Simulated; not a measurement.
Molecular dynamics of AlF₂H₅OSi

The input (input.yaml):

```yaml
crystal:
  periodic: [false, false, false]
  atoms:
    - { symbol: Al, position_ang: [-1.0418, 0.2906, -0.9328] }
    - { symbol: Si, position_ang: [1.3434, -0.5792, 0.0153] }
    - { symbol: F, position_ang: [-1.8069, -0.9202, -1.7551] }
    - { symbol: F, position_ang: [-1.1124, 1.8364, -1.5161] }
    - { symbol: H, position_ang: [-0.1941, 0.2206, 0.7334] }
    - { symbol: O, position_ang: [-1.3488, 0.483, 1.2152] }
    - { symbol: H, position_ang: [2.2621, 0.2754, 0.7887] }
    - { symbol: H, position_ang: [2.0953, -0.878, -1.2097] }
    - { symbol: H, position_ang: [1.277, -1.8527, 0.7472] }
    - { symbol: H, position_ang: [-1.4739, 1.1241, 1.9139] }
magnetization:
  spin_polarized: true
basis:
  gaussian: { orbitals: "6-31G" }
hamiltonian:
  xc: blyp
md:
  timestep: 0.5
  n_steps: 150
  ensemble: nve
  temperature: 300.0
  initial_velocities: maxwell_boltzmann
  seed: 643440
```

Run as:

```bash
$ dft run input.yaml --threads 1 --pin off --max-ram 2048MiB --backend cpu --events-out ev --progress --plain --runs-dir out
```

It starts from a rough guess of a transition structure, not a stationary point.

Output, in part (one step line in 3, the closing report, with atoms numbered from 0):

```
md step     0: t =     0.00 fs  T =   300.0 K  F+E_penalty+E_count = -22034.42724657 eV  E_kin = 0.310224 eV  conserved = -22034.11702258 eV  (28 SCF iters)
md step     3: t =     1.50 fs  T =   391.7 K  F+E_penalty+E_count = -22034.52249773 eV  E_kin = 0.405029 eV  conserved = -22034.11746917 eV  (29 SCF iters)
md step     6: t =     3.00 fs  T =   577.2 K  F+E_penalty+E_count = -22034.71461659 eV  E_kin = 0.596897 eV  conserved = -22034.11771917 eV  (30 SCF iters)
md step     9: t =     4.50 fs  T =   822.9 K  F+E_penalty+E_count = -22034.96843526 eV  E_kin = 0.850968 eV  conserved = -22034.11746685 eV  (28 SCF iters)
md step    12: t =     6.00 fs  T =  1133.8 K  F+E_penalty+E_count = -22035.29221841 eV  E_kin = 1.172449 eV  conserved = -22034.11976954 eV  (28 SCF iters)
md step    15: t =     7.50 fs  T =  1249.8 K  F+E_penalty+E_count = -22035.41435817 eV  E_kin = 1.292374 eV  conserved = -22034.12198381 eV  (29 SCF iters)
md step    18: t =     9.00 fs  T =  1153.3 K  F+E_penalty+E_count = -22035.30700598 eV  E_kin = 1.192588 eV  conserved = -22034.11441772 eV  (29 SCF iters)
md step    21: t =    10.50 fs  T =  1377.4 K  F+E_penalty+E_count = -22035.54646022 eV  E_kin = 1.424316 eV  conserved = -22034.12214452 eV  (28 SCF iters)
md step    24: t =    12.00 fs  T =  1345.7 K  F+E_penalty+E_count = -22035.51179910 eV  E_kin = 1.391575 eV  conserved = -22034.12022456 eV  (28 SCF iters)
md step    27: t =    13.50 fs  T =  1160.4 K  F+E_penalty+E_count = -22035.31747188 eV  E_kin = 1.199950 eV  conserved = -22034.11752163 eV  (28 SCF iters)
md step    30: t =    15.00 fs  T =  1175.9 K  F+E_penalty+E_count = -22035.33337614 eV  E_kin = 1.215991 eV  conserved = -22034.11738533 eV  (29 SCF iters)
md step    33: t =    16.50 fs  T =  1389.2 K  F+E_penalty+E_count = -22035.55860550 eV  E_kin = 1.436503 eV  conserved = -22034.12210246 eV  (30 SCF iters)
md step    36: t =    18.00 fs  T =  1289.1 K  F+E_penalty+E_count = -22035.45382416 eV  E_kin = 1.333036 eV  conserved = -22034.12078814 eV  (29 SCF iters)
md step    39: t =    19.50 fs  T =  1179.7 K  F+E_penalty+E_count = -22035.33830541 eV  E_kin = 1.219897 eV  conserved = -22034.11840842 eV  (29 SCF iters)
md step    42: t =    21.00 fs  T =  1218.1 K  F+E_penalty+E_count = -22035.38145134 eV  E_kin = 1.259664 eV  conserved = -22034.12178747 eV  (29 SCF iters)
md step    45: t =    22.50 fs  T =   964.6 K  F+E_penalty+E_count = -22035.11560378 eV  E_kin = 0.997488 eV  conserved = -22034.11811584 eV  (30 SCF iters)
md step    48: t =    24.00 fs  T =   812.5 K  F+E_penalty+E_count = -22034.95701985 eV  E_kin = 0.840204 eV  conserved = -22034.11681539 eV  (28 SCF iters)
md step    51: t =    25.50 fs  T =   925.8 K  F+E_penalty+E_count = -22035.07585248 eV  E_kin = 0.957388 eV  conserved = -22034.11846418 eV  (29 SCF iters)
md step    54: t =    27.00 fs  T =  1066.9 K  F+E_penalty+E_count = -22035.22666236 eV  E_kin = 1.103242 eV  conserved = -22034.12342019 eV  (29 SCF iters)
md step    57: t =    28.50 fs  T =   918.3 K  F+E_penalty+E_count = -22035.06443994 eV  E_kin = 0.949552 eV  conserved = -22034.11488771 eV  (29 SCF iters)
md step    60: t =    30.00 fs  T =  1165.7 K  F+E_penalty+E_count = -22035.32805334 eV  E_kin = 1.205448 eV  conserved = -22034.12260512 eV  (28 SCF iters)
md step    63: t =    31.50 fs  T =  1305.5 K  F+E_penalty+E_count = -22035.46981812 eV  E_kin = 1.349962 eV  conserved = -22034.11985612 eV  (29 SCF iters)
md step    66: t =    33.00 fs  T =  1329.9 K  F+E_penalty+E_count = -22035.49403420 eV  E_kin = 1.375240 eV  conserved = -22034.11879417 eV  (28 SCF iters)
md step    69: t =    34.50 fs  T =  1416.4 K  F+E_penalty+E_count = -22035.58245828 eV  E_kin = 1.464643 eV  conserved = -22034.11781537 eV  (29 SCF iters)
md step    72: t =    36.00 fs  T =  1630.7 K  F+E_penalty+E_count = -22035.80666522 eV  E_kin = 1.686274 eV  conserved = -22034.12039101 eV  (28 SCF iters)
md step    75: t =    37.50 fs  T =  1662.9 K  F+E_penalty+E_count = -22035.84259407 eV  E_kin = 1.719603 eV  conserved = -22034.12299132 eV  (29 SCF iters)
md step    78: t =    39.00 fs  T =  1454.3 K  F+E_penalty+E_count = -22035.62117852 eV  E_kin = 1.503865 eV  conserved = -22034.11731368 eV  (29 SCF iters)
md step    81: t =    40.50 fs  T =  1418.6 K  F+E_penalty+E_count = -22035.58729948 eV  E_kin = 1.466992 eV  conserved = -22034.12030725 eV  (28 SCF iters)
md step    84: t =    42.00 fs  T =  1346.9 K  F+E_penalty+E_count = -22035.51271610 eV  E_kin = 1.392782 eV  conserved = -22034.11993377 eV  (27 SCF iters)
md step    87: t =    43.50 fs  T =  1246.2 K  F+E_penalty+E_count = -22035.40749671 eV  E_kin = 1.288681 eV  conserved = -22034.11881599 eV  (26 SCF iters)
md step    90: t =    45.00 fs  T =  1178.8 K  F+E_penalty+E_count = -22035.33717335 eV  E_kin = 1.219017 eV  conserved = -22034.11815648 eV  (26 SCF iters)
md step    93: t =    46.50 fs  T =  1202.3 K  F+E_penalty+E_count = -22035.36389686 eV  E_kin = 1.243244 eV  conserved = -22034.12065276 eV  (27 SCF iters)
md step    96: t =    48.00 fs  T =  1127.8 K  F+E_penalty+E_count = -22035.28586133 eV  E_kin = 1.166190 eV  conserved = -22034.11967119 eV  (28 SCF iters)
md step    99: t =    49.50 fs  T =   975.3 K  F+E_penalty+E_count = -22035.12922969 eV  E_kin = 1.008563 eV  conserved = -22034.12066699 eV  (28 SCF iters)
md step   102: t =    51.00 fs  T =   827.9 K  F+E_penalty+E_count = -22034.97301567 eV  E_kin = 0.856110 eV  conserved = -22034.11690554 eV  (27 SCF iters)
md step   105: t =    52.50 fs  T =   921.2 K  F+E_penalty+E_count = -22035.07292332 eV  E_kin = 0.952603 eV  conserved = -22034.12031989 eV  (26 SCF iters)
md step   108: t =    54.00 fs  T =   952.5 K  F+E_penalty+E_count = -22035.10296079 eV  E_kin = 0.984918 eV  conserved = -22034.11804286 eV  (27 SCF iters)
md step   111: t =    55.50 fs  T =  1072.1 K  F+E_penalty+E_count = -22035.22804044 eV  E_kin = 1.108655 eV  conserved = -22034.11938570 eV  (26 SCF iters)
md step   114: t =    57.00 fs  T =  1177.0 K  F+E_penalty+E_count = -22035.33687872 eV  E_kin = 1.217092 eV  conserved = -22034.11978669 eV  (28 SCF iters)
md step   117: t =    58.50 fs  T =  1270.8 K  F+E_penalty+E_count = -22035.43523183 eV  E_kin = 1.314131 eV  conserved = -22034.12110122 eV  (29 SCF iters)
md step   120: t =    60.00 fs  T =  1202.0 K  F+E_penalty+E_count = -22035.36198671 eV  E_kin = 1.242962 eV  conserved = -22034.11902483 eV  (29 SCF iters)
md step   123: t =    61.50 fs  T =  1123.2 K  F+E_penalty+E_count = -22035.28108361 eV  E_kin = 1.161514 eV  conserved = -22034.11956937 eV  (28 SCF iters)
md step   126: t =    63.00 fs  T =  1082.9 K  F+E_penalty+E_count = -22035.23882700 eV  E_kin = 1.119794 eV  conserved = -22034.11903326 eV  (26 SCF iters)
md step   129: t =    64.50 fs  T =  1042.3 K  F+E_penalty+E_count = -22035.19524016 eV  E_kin = 1.077785 eV  conserved = -22034.11745530 eV  (26 SCF iters)
md step   132: t =    66.00 fs  T =  1198.1 K  F+E_penalty+E_count = -22035.35630535 eV  E_kin = 1.238957 eV  conserved = -22034.11734832 eV  (26 SCF iters)
md step   135: t =    67.50 fs  T =  1483.7 K  F+E_penalty+E_count = -22035.65719679 eV  E_kin = 1.534243 eV  conserved = -22034.12295350 eV  (28 SCF iters)
md step   138: t =    69.00 fs  T =  1368.5 K  F+E_penalty+E_count = -22035.53447434 eV  E_kin = 1.415158 eV  conserved = -22034.11931631 eV  (28 SCF iters)
md step   141: t =    70.50 fs  T =  1264.8 K  F+E_penalty+E_count = -22035.42724977 eV  E_kin = 1.307939 eV  conserved = -22034.11931028 eV  (29 SCF iters)
md step   144: t =    72.00 fs  T =  1258.1 K  F+E_penalty+E_count = -22035.42178687 eV  E_kin = 1.300955 eV  conserved = -22034.12083146 eV  (29 SCF iters)
md step   147: t =    73.50 fs  T =  1068.9 K  F+E_penalty+E_count = -22035.22302290 eV  E_kin = 1.105377 eV  conserved = -22034.11764579 eV  (30 SCF iters)
md step   150: t =    75.00 fs  T =   995.6 K  F+E_penalty+E_count = -22035.14719665 eV  E_kin = 1.029502 eV  conserved = -22034.11769444 eV  (29 SCF iters)
Total energy: -22035.14759559 eV, -809.7767381784 hartree
Atom 0 at    -0.647765     0.264317    -1.032798 Å, force    -1.766183    -0.375278     0.919200 eV/Å
Atom 1 at     1.548187    -0.685097    -0.126787 Å, force    -0.927961    -0.404398     0.138134 eV/Å
Atom 2 at    -1.939865    -0.931970    -1.437405 Å, force     1.241648     0.880169    -0.200796 eV/Å
Atom 3 at    -1.275670     1.958340    -1.254043 Å, force     0.749067    -1.045381     0.175338 eV/Å
Atom 4 at    -2.208594     0.642102     1.882739 Å, force     0.039201    -1.219017     0.257733 eV/Å
Atom 5 at    -1.880043     0.550782     0.951142 Å, force     0.428578     4.846473    -0.216932 eV/Å
Atom 6 at     2.713493     0.200465     0.243680 Å, force    -0.108582     0.123519    -0.073023 eV/Å
Atom 7 at     1.986603    -1.675722    -1.208604 Å, force     0.057282     0.086112     0.354815 eV/Å
Atom 8 at     1.067421    -1.447216     1.184221 Å, force     0.407075     0.416951    -0.902747 eV/Å
Atom 9 at    -1.830381     1.671539     0.771186 Å, force    -0.120125    -3.309151    -0.451722 eV/Å
Dipole moment:     0.363030     0.315721     0.704644 e Å
```

All steps were run. The conserved energy stayed within 0.75 meV per atom of its start (net change -0.067 meV per atom), so the integration is sound. The system heated up, since it started high on the potential surface and ran downhill. A run of 0.075 ps of so small a system gives no equilibrium averages. The orbitals stay closed-shell, which can raise the energy where a bond breaks towards radicals; this wasn't checked here. Limits of this set-up: no polarisation functions.

The step under study would form Al1–O6, Si2–H5 and break Al1–Si2, H5–O6. These pairs go: Al1–O6 2.18 → 2.35 Å, Si2–H5 1.88 → 4.46 Å, Al1–Si2 2.71 → 2.56 Å, H5–O6 1.28 → 0.99 Å. In the last frame they stand as before the step (other bonds may differ from the relaxed reactants and products). Also parted: Al1–H5 1.87 → 3.33 Å. It ends as AlF2H3Si + H2O. Pairs count as bonded within 1.25 times the sum of covalent radii (0.12 Å more for H–H).

Last frame:

```xyz
10
Properties=species:S:1:pos:R:3
Al -0.648 0.264 -1.033
Si 1.548 -0.685 -0.127
F -1.940 -0.932 -1.437
F -1.276 1.958 -1.254
H -2.209 0.642 1.883
O -1.880 0.551 0.951
H 2.713 0.201 0.244
H 1.987 -1.676 -1.209
H 1.067 -1.447 1.184
H -1.830 1.671 0.771
```

Time of the run: 5.6 min on 1 thread of AMD EPYC 9R45 96-Core Processor (Zen 5), on a shared host, peak memory 0.15 GiB.
